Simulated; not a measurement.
Trial structure: C4H6 (intended: SMILES CC1C=C1), H10 moved onto C1.

```xyz
10

C     -1.0371    -0.0209     0.1343
C      0.2870    -0.0923    -0.6224
C      1.4220     0.0584     0.1849
C      0.9758     1.1254    -0.6964
H     -1.2873    -1.0286     0.5273
H     -1.0075     0.6954     0.9865
H     -1.8402     0.2934    -0.5647
H      0.4050    -0.7652    -1.4968
H      2.1172    -0.3301     0.9207
H     -0.0348     0.0648     0.6266
```
Charge 0, spin multiplicity 1.

Describe the outcome of relaxing it with PBE-D3(BJ)/def2-TZVP, restricted as run.

After 28 energy evaluations the energy has fallen by 721.0 kJ/mol and it rearranges, SMILES C#CCC. Against the start: No longer counted as bonds: C1–H10 (1.12 → 2.17 Å), C2–C3 (1.40 → 2.67 Å). Newly counted as bonds: C2–H10 (1.30 → 1.10 Å). The end point (Cs): minimum.

Final geometry:
```xyz
10

C     -1.3307     0.0348     0.0667
C     -0.0026    -0.6413    -0.3097
C      2.1154     0.8502     0.3314
C      1.1633     0.1617     0.0345
H     -2.1788    -0.6063    -0.2113
H     -1.3781     0.2250     1.1472
H     -1.4379     0.9972    -0.4513
H      0.0145    -0.8539    -1.3919
H      2.9610     1.4528     0.5909
H      0.0739    -1.6198     0.1936
```

The intended structure (SMILES CC1C=C1) lies 68.7 kJ/mol higher at this level. Bonds are judged by distance (1.2 times the sum of covalent radii, 1.32 for bridging hydrogen, 1.5 where pieces are held stiffly; atoms across a flat four-ring of two O, N, S or halogen bridges, and doubly bridged s-block atoms, are not joined).
